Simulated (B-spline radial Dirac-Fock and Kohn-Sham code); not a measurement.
These are calculated numbers from a radial finite-basis atomic code; the model is the Dirac equation of a negative muon with reduced mass in the field of a spherical finite nucleus, with the Uehling potential to all orders; nuclear polarisation, deformation, hyperfine structure, self-energy, higher-order vacuum polarisation, relativistic recoil and electron screening are left out. The nuclear charge is a Fermi distribution (skin thickness 2.3 fm).

Task: A muonic atom of atomic mass 295.22 u emits these computed lines: 2p3/2 → 1s1/2 7879 keV, 3d5/2 → 2p3/2 4471 keV, 4f7/2 → 3d5/2 1952 keV, 5g9/2 → 4f7/2 903.6 keV. Which element is it, and what rms charge radius was used?

Result: Oganesson (Z = 118, nuclide ²⁹⁵Og); the high transitions hardly feel the nucleus and fix Z. The 2p → 1s line lies 33750 keV below the value for a point nucleus without QED, which for this nuclear model gives a radius near 6.14 fm (6.1352 fm was used).
